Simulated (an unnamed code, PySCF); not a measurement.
This PySCF input computes a PBE/def2-TZVPD energy:

```python
from pyscf import gto, scf, dft

mol = gto.M(
    atom='''
    Li   -0.00000000   -0.00000000   -1.71438741
    Cl    0.00000000    0.00000000    0.30253895
    ''',
    basis='def2-tzvpd',
    charge=0,
    spin=0,
    verbose=4,
)

mf = dft.RKS(mol, xc='pbe').density_fit(auxbasis='def2-universal-jkfit')
mf.grids.level = 3
mf.conv_tol = 1e-9
mf.max_cycle = 100
mf.max_memory = 1500
mf.kernel()
if not mf.converged:
    mf = mf.newton()
    mf.kernel(mf.make_rdm1())
mf.analyze()
```

### Question
Write an input for the same energy in the unnamed code and say what it gives.

### Answer

Unnamed-code input:
```yaml
crystal:
  periodic: [false, false, false]
  atoms:
    - {symbol: Li, position_ang: [-0.00000000, -0.00000000, -1.71438741]}
    - {symbol: Cl, position_ang: [0.00000000, 0.00000000, 0.30253895]}
basis:
  gaussian:
    orbitals: def2-TZVPD
hamiltonian:
  xc: {name: PBE}
output: {forces: true}
```
It gives -467.59539 Eh, and PySCF -467.59541 Eh, a difference of 0.02 mEh, from the treatment of integrals and grids.
